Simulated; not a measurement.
Reactions of `[CH3][GeH]([SiH3])[SH]`.

Isolated molecules relaxed with PBE0-D4/def2-TZVP; ΔE leaves out vibrations. CBS: MP2 limit from def2 TZ/QZ plus the TZ coupled-cluster correction, frozen cores. Functionals use def2-TZVPP. Elements past krypton have def2 core potentials. For Ga, Ge, Te outer-core shells are correlated without core-valence functions, which leaves a few kJ/mol of doubt a bond. Scalar relativity is left out up to krypton. Each species was taken in one conformer, which may not be the lowest.

```tsv
reaction	ωB97M-V (eV)	HF/CBS(def2) (eV)	CCSD(T)/CBS(def2) (eV)
`[CH3][GeH]([SiH3])[SH]` + `OC[TeH]` → `[SiH3]OC[TeH]` + `[CH3][GeH2][SH]`	-0.70	-0.92	-0.68
`[CH3][GeH]([SiH3])[SH]` + `[OH][Ga]([OH])[OH]` → `[OH][Ga]([OH])[O][SiH3]` + `[CH3][GeH2][SH]`	-0.84	-1.20	-0.83
`[CH3][GeH]([SiH3])[SH]` + `C[SiH](O)P` → `[CH3][GeH]([SiH3])[PH2]` + `C[SiH](O)S`	-0.33	-0.30	-0.33
`[CH3][GeH]([SiH3])[SH]` + `CB(C)N` → `CB(C)N[SiH3]` + `[CH3][GeH2][SH]`	-0.23	-0.39	-0.21
`[CH3][GeH]([SiH3])[SH]` + `CO[SiH2][SiH3]` → `C[O][GeH]([CH3])[SiH3]` + `[SiH3][SiH2]S`	0.53	0.63	0.52
`[CH3][GeH]([SiH3])[SH]` + `[SiH3][CH]1[NH][AlH]1` → `C[N]1[AlH][CH]1[SiH3]` + `[SiH3][GeH2][SH]`	0.57	0.51	0.60
`[CH3][GeH]([SiH3])[SH]` + `O=C1CCCN1` → N-methylpyrrolidone + `[SiH3][GeH2][SH]`	0.47	0.42	0.49
`[CH3][GeH]([SiH3])[SH]` + `NB(N)O` → `NB(N)O[SiH3]` + `[CH3][GeH2][SH]`	-0.81	-1.10	-0.79
`[CH3][GeH]([SiH3])[SH]` + `N[SiH](N)N` → `N[SiH](N)N[SiH3]` + `[CH3][GeH2][SH]`	-0.42	-0.56	-0.38
`[CH3][GeH]([SiH3])[SH]` + `O[SiH2][SiH2]O` → `O[SiH2][SiH2]O[SiH3]` + `[CH3][GeH2][SH]`	-0.87	-1.20	-0.86
```

Largest T1 diagnostic: 0.015, for `C[N]1[AlH][CH]1[SiH3]`.

Wall-clock times of runs on species here (7 to 16 atoms): PBE0-D4/def2-TZVPP single point (25 runs), 2.2 to 13 s each on 2 to 4 threads, plus one NVIDIA H100 GPU for one of the runs; PBE0-D4/def2-TZVP vibrational analysis (19 runs), 73 s to 4.8 min each on 2 to 4 threads, plus one NVIDIA H100 GPU for 2 of the runs. They ran on various AMD EPYC, Arm Neoverse and Intel Xeon processors (where recorded). Some hosts and some GPUs were shared, and the program was a development build.
